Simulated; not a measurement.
Computed with an electronic-structure code on PBE0-D4/def2-TZVP structures; ΔE is electronic, products minus reactants. CCSD(T)/CBS is the MP2 limit (def2-TZVPP, def2-QZVPP) plus CCSD(T) − MP2 in def2-TZVPP, frozen cores. Functionals use def2-TZVPP. B3LYP here is the variant with VWN-RPA as its local correlation; programs differ in this. For Ga outer-core shells are correlated without core-valence functions, which leaves a few kJ/mol of doubt a bond. Scalar relativity is left out up to krypton. Each species was taken in one conformer, which may not be the lowest. Close contacts that the SMILES don't draw, and that count in the energies: Ga···O 2.20 Å in `O[Si](O)(O)[O][GaH2]`.

`CCO[Si](O)(O)O` + `[OH][GaH2]` → `O[Si](O)(O)[O][GaH2]` + `CCO`  (ligand exchange at the Si–O bond)

`CCO[Si](O)(O)O`:

```xyz
15

C     0.129    0.227    2.196
C     0.214   -0.826    1.118
O    -0.667   -0.527    0.045
Si   -0.210    0.148   -1.359
O     0.762    1.405   -0.988
O     0.663   -0.813   -2.350
O    -1.579    0.532   -2.157
H     0.444    1.197    1.807
H    -0.895    0.315    2.565
H     0.776   -0.037    3.036
H     1.244   -0.916    0.754
H    -0.080   -1.804    1.510
H     1.342    1.717   -1.685
H     0.171   -1.452   -2.867
H    -2.315    0.833   -1.623
```

`[OH][GaH2]`:

Cartesian coordinates in Å:
```
O 0.874 0.547 -0.752
Ga -0.422 -0.336 0.109
H 1.378 1.143 -0.195
H -0.595 -0.053 1.638
H -1.235 -1.301 -0.800
```

`O[Si](O)(O)[O][GaH2]`:

```xyz
11

O    -0.068    0.807   -0.889
Si    0.517   -0.535   -0.030
O     2.124   -0.485    0.231
O     0.256   -1.799   -1.019
O    -0.387   -0.330    1.269
Ga   -1.523    1.067    0.744
H    -0.187    0.746   -1.839
H     2.408   -0.007    1.012
H     0.897   -2.511   -0.992
H    -1.157    2.440    1.390
H    -2.881    0.608    0.124
```

`CCO`:

Z-matrix (Å, degrees):
```
C
C 1 1.513
H 1 1.092 2 110.6
H 1 1.093 2 110.8 3 120.4
H 1 1.095 2 111.1 3 -120.1
O 2 1.413 1 112.9 3 56.8
H 2 1.099 1 110.2 3 -178.8
H 2 1.093 1 110.3 3 -60.9
H 6 0.961 2 108.2 1 58.8
```

```csv
level,ΔE (kJ/mol)
PBE-D4,-21.0
B3LYP-D4,-16.6
PBE0,-25.5
CCSD/def2-TZVPP,-26.4
CCSD(T)/def2-TZVPP,-27.5
MP2/def2-QZVPP,-24.9
SCS-MP2/def2-QZVPP,-23.6
HF/CBS(def2),-17.8
```

Question: What does CCSD(T)/CBS give? (Best estimate.)

Answer: the program gave: -25.0 kJ/mol. The listed levels differ from it by 4.0, 8.4, -0.5, -1.4, -2.5, 0.1, 1.4, 7.2 kJ/mol.

Largest T1 diagnostic among the species: 0.015.

In def2-TZVPP, CCSD(T) changes the Hartree–Fock value by −7.8 kJ/mol (the triples alone add −1.1 kJ/mol) and MP2 changes it by −7.2 kJ/mol. From PBE to PBE0 (25 % exact exchange), in def2-TZVPP and without D4, ΔE moves by −4.3 kJ/mol.

CCSD(T)/CBS has its own doubt, a few kJ/mol and more with outer-core shells, so smaller differences from it don't rank the levels.

Wall-clock times of runs on species here (5 to 15 atoms): PBE0-D4/def2-TZVPP single point (4 runs), 2.2 to 14 s each on 2 threads, plus one NVIDIA H100 GPU for 2 of the runs; PBE-D4/def2-TZVPP single point (4 runs), 2.1 to 8.5 s each on 2 threads, plus one NVIDIA H100 GPU for 2 of the runs; CCSD(T)/def2-QZVPP single point, 4.3 s on one NVIDIA H100 GPU, with 2 threads; MP2/def2-QZVPP single point (3 runs), 4.3 to 15 s each on 2 threads, plus one NVIDIA H100 GPU for 2 of the runs; PBE0-D4/def2-TZVP relaxation (4 runs), 13 to 35 s each on 2 threads, plus one NVIDIA H100 GPU for 2 of the runs; PBE0-D4/def2-TZVP vibrational analysis (3 runs), 63 s to 2.8 min each on 2 threads, plus one NVIDIA H100 GPU for one of the runs. The processor was AMD EPYC 7R13 (where recorded). Some hosts and some GPUs were shared with other jobs. The program was a development build.
